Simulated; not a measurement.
Es LX, 40 electrons, occupied as [Kr] 4d4 (the NIST ground configuration).

Calculated with a radial shooting solver on a logarithmic mesh with Libxc functionals: Dirac Kohn-Sham, exchange-only PBE, spin-unpolarised, spherical densities, finite nucleus; open shells fill j = l - 1/2 first; Fermi nuclear charge, rms radius 5.85 fm (estimated from 0.836 A^(1/3) + 0.57 fm).

Energy parts (hartree):
part                   energy
total             -31205.7049
kinetic            40626.6953
electron-nucleus  -77159.5429
Hartree             5735.3961
exchange            -408.2534

Orbitals (lengths in bohr, moments of r in powers of bohr; r(max) is where P^2 peaks; r(90%) holds 90 % of the orbital's charge):
\begin{tabular}{lrrrrrr}
orbital & occ. & eigenvalue (hartree) & r(90%) & r(max) & <1/r> & small-component weight \\ \hline
1s1/2 & 2 & -5216.344 & 0.0228 & 0.007067 & 140.5 & 1.51e-01 \\
2s1/2 & 2 & -1101.775 & 0.0801 & 0.04325 & 36.20 & 3.63e-02 \\
2p1/2 & 2 & -1070.813 & 0.0688 & 0.03012 & 36.25 & 3.65e-02 \\
2p3/2 & 4 & -866.6968 & 0.0837 & 0.04000 & 24.84 & 2.99e-02 \\
3s1/2 & 2 & -371.9103 & 0.192 & 0.1220 & 13.21 & 1.29e-02 \\
3p1/2 & 2 & -357.8720 & 0.184 & 0.1123 & 13.13 & 1.28e-02 \\
3p3/2 & 4 & -308.6349 & 0.210 & 0.1312 & 10.11 & 1.09e-02 \\
3d3/2 & 4 & -287.0942 & 0.187 & 0.1002 & 9.985 & 1.08e-02 \\
3d5/2 & 6 & -277.4700 & 0.194 & 0.1051 & 9.427 & 1.03e-02 \\
4s1/2 & 2 & -172.9468 & 0.374 & 0.2599 & 6.194 & 5.67e-03 \\
4p1/2 & 2 & -166.5845 & 0.371 & 0.2539 & 6.116 & 5.59e-03 \\
4p3/2 & 4 & -150.2203 & 0.409 & 0.2841 & 5.066 & 4.96e-03 \\
4d3/2 & 4 & -140.6238 & 0.398 & 0.2668 & 4.943 & 4.78e-03 \\
4d5/2 & 0 & -137.3979 & 0.408 & 0.2746 & 4.745 & 4.63e-03 \\
5s1/2 & 0 & -99.31207 & 0.626 & 0.4656 & 3.508 & 3.06e-03 \\
5p1/2 & 0 & -96.20906 & 0.629 & 0.4646 & 3.462 & 3.02e-03 \\
5p3/2 & 0 & -89.03659 & 0.678 & 0.5060 & 3.003 & 2.76e-03 \\
\end{tabular}

The highest occupied level is 4d3/2 at -3826.6 eV. For comparison, the ionisation energy in NIST's Atomic Spectra Database is 3866 eV (theoretical). In exact Kohn-Sham theory the highest level is minus the ionisation energy, but local and semilocal functionals leave it too shallow, through self-interaction and a potential that decays too fast; potentials with the right tail come closer. Summed over all electrons, <r^2> = 1.389 bohr^2, which gives a Langevin (diamagnetic) susceptibility term of -1.1 x 10^-6 cm^3/mol.

Beside tabulated values, note that spin-unpolarised runs miss the spin-polarisation part of the exchange energy of open shells.

Timing: the calculation behind this took 0.11 s of wall time on one thread (processor not recorded).
